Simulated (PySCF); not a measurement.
At(62+) (astatine, charge +62): UHF calculation

Configuration: [Ar] 3d5, high-spin 6S determinant. Calculation: PySCF 2.14, in an even-tempered Gaussian basis (17 s from 17 bohr⁻², ratio 2.5; 13 p from 23 bohr⁻², ratio 2.5; 7 d from 23 bohr⁻², ratio 2.5; 4 f from 85 bohr⁻², ratio 2.7; 3 g from 130 bohr⁻², ratio 2.7); the spin-free X2C one-electron Hamiltonian (Gaussian nucleus).

- Total energy: -19042.061981 hartree
- One-electron energy: -21284.4336 hartree
- Hartree (Coulomb) energy: 2498.1736 hartree
- Exchange energy: -255.8020 hartree
- ⟨S²⟩: 8.7501
- ⟨L²⟩: 0.000
- Sum of ⟨r⟩: 2.485 bohr
- Sum of ⟨r²⟩: 0.3867 bohr²

| shell | electrons | mean orbital energy (eV) | rms radius, mean of both spins (bohr) |
| --- | --- | --- | --- |
| 1s α | 1 | -100692.4 | 0.0172 |
| 1s β | 1 | -100691.3 | 0.0172 |
| 2s α | 1 | -21938.2 | 0.0690 |
| 2s β | 1 | -21885.4 | 0.0690 |
| 2p α | 3 | -19405.6 | 0.0639 |
| 2p β | 3 | -19349.8 | 0.0639 |
| 3s α | 1 | -8272.0 | 0.170 |
| 3s β | 1 | -8207.0 | 0.170 |
| 3p α | 3 | -7528.4 | 0.172 |
| 3p β | 3 | -7450.2 | 0.172 |
| 3d α | 5 | -6850.9 | 0.154 |

Spin-orbit coupling, which splits the p, d and f shells strongly at this Z, is absent. Spin-orbit coupling is strong in this species (close to jj coupling), so the high-spin LS determinant is a model state, not a physical level.

Densities and radii are taken from the X2C orbitals without a picture-change correction, which distorts them close to the nucleus.

Spin-orbit constants ζ (cm⁻¹) from the X2C one-electron operator on these orbitals: bare nucleus, nucleus screened by l(l+1)(2l+1)/3 electrons, and screened by the Breit-Pauli mean field of the electrons.

```
shell      bare  screened nucleus  mean field
   2p  12810000          12510000    12410000
   3p   3249000           3173000     3152000
   3d    509000            449100      444500
```
